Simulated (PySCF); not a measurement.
Geometry (Å), atoms numbered from 1 in this order:
```xyz
8

Ag    0.667   -0.230    1.361
C     0.344   -1.289    3.061
O     0.162   -1.876    4.007
Se    1.138    1.076   -0.606
C    -0.371    0.630   -1.777
H    -0.300   -0.406   -2.133
H    -0.308    1.308   -2.639
H    -1.332    0.787   -1.273
```

Geometry: PBE0-D3(BJ)/def2-SVP; GIAO shifts from PySCF, gas phase, scalar relativity only through the core potential, averaged over equivalent atoms.

At PBE0/pcSseg-1 (def2-TZVP on Ag) (147 basis functions, 23 s wall time on 1 thread of an x86-64 server CPU, shared host):
```csv
atoms,δ (ppm)
C2,172.7
C5,5.7
O3,392.6
Se4,-77.3
H6/H7/H8,1.90
```

Referencing at the same level of theory: 13C (184.41 ppm), 1H (31.27 ppm) vs TMS; 17O (334.56 ppm) vs H2O; 77Se (1769.71 ppm) vs Me2Se.

Estimate the result of repeating the calculation with B3LYP/pcSseg-1 (def2-TZVP on Ag).

## Answers


```
   atoms  δ at B3LYP/pcSseg-1 (def2-TZVP on Ag)  change
      C2                                  171.0    -1.7
      C5                                    6.7    +1.0
      O3                                  394.5    +1.9
     Se4                                  -24.3   +53.0
H6/H7/H8                                   1.96   +0.06
```

References, each an isolated molecule treated in the same way: TMS for 13C (179.24 ppm) and 1H (31.38 ppm); H2O for 17O (334.04 ppm); Me2Se for 77Se (1680.17 ppm).

The largest change is at Se4 (selenium bonded to C, Ag). Cost: 147 basis functions, 17 s wall time on 1 thread of an x86-64 server CPU, shared host.

Ag is described by an effective core potential, so it has no shielding of its own here; spin–orbit effects on the atoms bonded to it, which can be large, are absent, and the values of these neighbours are rough. Relativistic effects, spin–orbit coupling among them, are left out; they matter for Se and for the light atoms bonded to it. Unscaled 17O shifts of doubly bonded oxygen tend to come out too high, by tens of ppm or more. Experimental scales use liquid or dissolved standards, which lie at an offset from isolated H2O (liquid H2O: subtract about 36 ppm).
